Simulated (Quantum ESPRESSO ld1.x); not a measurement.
All-electron atom: Cf XXVII in [Xe] 4f14 5d4 (the NIST ground configuration). Method: scalar-relativistic Kohn-Sham, revPBE, spin-unpolarised, spherical densities, point nucleus; computed with ld1.x of Quantum ESPRESSO 7.5.

Normalised radial functions P(r) = r R(r), r in bohr:

```
   r/bohr * 4s, o 4d, + 5p (the largest magnitude, 2.2, reaches the edge; | marks zero, & curves that meet)
 0.001917                             &     *
 0.002196                             &      *
 0.002496                             &      *
  0.00286                             &      *
  0.00325                             o+     *
 0.003724                             o+      *
 0.004232                             o+      *
 0.004849                             o+      *
 0.005511                             o+     *
 0.006314                             o +    *
 0.007176                             o +    *
 0.008222                             o +   *
  0.00942                             o  + *
  0.01071                             o  &
  0.01227                             |o* +
  0.01394                             *o  +
  0.01597                           * |o   +
  0.01815                        *    | o  +
   0.0208                      *      | o   +
  0.02364                    *        |  o  +
  0.02708                   *         |   o +
  0.03078                  *          |    o+
  0.03526                  *          |    +o
  0.04008                   *         |   +   o
  0.04591                      *      |  +     o
  0.05218                         *   |+         o
  0.05979                           + |*           o
  0.06795                         +   |     *       o
  0.07785                       +     |          *   o
  0.08848                     +       |              &
   0.1014                     +       |            o  *
   0.1152                      +      |         o    *
    0.132                        +    |     o   *
   0.1512                            +o *
   0.1719                      *o     |  +
   0.1969             *  o            |       +
   0.2238      *   o                  |          +
   0.2564  *   o                      |          +
   0.2914  *  o                       |        +
   0.3339     &                       |   +
   0.3795        o *                + |
   0.4348            o   *  +         |
   0.4941              +  o   *       |
   0.5661          +          o   *   |
   0.6434          +             o  * |
   0.7371             +             o*|
   0.8378                 +          o*
   0.9599                     +       &
    1.091                        +    &
     1.25                           + &
    1.421                            +&
    1.627                             &
     1.85                             &
    2.119                             &
```

4s: eigenvalue -2432.1 eV, 3 radial nodes at r = 0.0137, 0.0580, 0.157 bohr, <r> = 0.287 bohr, 90 % of the charge inside 0.411 bohr. 4d: eigenvalue -1585.5 eV, 1 radial node at r = 0.151 bohr, <r> = 0.322 bohr, 90 % of the charge inside 0.474 bohr. 5p: eigenvalue -873.32 eV, 3 radial nodes at r = 0.0548, 0.156, 0.364 bohr, <r> = 0.623 bohr, 90 % of the charge inside 0.874 bohr.

The run behind this took 0.72 s (wall time) on one thread of Intel Xeon at 2.6 GHz. The host was shared, so the time is rough.
